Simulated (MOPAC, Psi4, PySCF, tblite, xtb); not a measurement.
Dimer C3H6O ··· C4H5N (SMILES CC(C)=O and c1cc[nH]c1) at R = 4.62 Å between the centres of mass, closest contact 2.05 Å (lowest of the rigid-body minima from ten starts at GFN2-xTB). Geometry in Å and degrees:

```
N
H 1 1.0036
C 1 1.3708 2 125.06
C 1 1.3708 2 125.05 3 -179.99
C 4 1.3740 1 107.63 2 179.99
C 3 1.3740 1 107.63 2 -179.99
H 3 1.0761 1 121.33 2 0.01
H 4 1.0761 1 121.33 2 -0.01
H 6 1.0770 3 125.78 7 0.01
H 5 1.0770 4 125.78 8 -0.01
O 2 2.0472 1 151.15 3 104.55
C 11 1.2089 2 122.96 1 -2.75
C 12 1.5126 11 121.80 2 4.52
H 13 1.0873 12 110.13 11 1.87
H 13 1.0929 14 109.86 12 -121.72
H 13 1.0931 14 109.67 15 -117.11
C 12 1.5126 11 121.80 2 -175.50
H 17 1.0873 12 110.13 11 2.01
H 17 1.0928 18 109.88 12 -121.75
H 17 1.0932 18 109.66 19 -117.11
```

Computed with: GFN2-xTB (tblite); SAPT0/jun-cc-pVDZ, frozen core (Psi4); PM6, restricted, heats of formation (MOPAC); AM1, restricted, heats of formation (MOPAC); GFN1-xTB (xtb); RKS-B3LYP/6-31G* = restricted B3LYP/6-31G*, spherical d, no counterpoise correction (PySCF); RKS-LDA (SVWN5)/6-31G* = restricted LDA (SVWN5)/6-31G*, spherical d, no counterpoise correction in PySCF; RHF/6-31G* = restricted Hartree-Fock/6-31G*, spherical d, no counterpoise correction in PySCF; RHF/STO-3G = restricted Hartree-Fock/STO-3G, no counterpoise correction (PySCF 2.14.0).

### Question
What interaction energy does each level give?

### Answer

```csv
method,E_int / kJ/mol
RKS-LDA (SVWN5)/6-31G*,-46.32
SAPT0/jun-cc-pVDZ,-27.90
RKS-B3LYP/6-31G*,-26.43
GFN2-xTB,-22.67
GFN1-xTB,-22.04
PM6,-20.14
RHF/6-31G*,-19.73
RHF/STO-3G,-16.81
AM1,-12.68
```
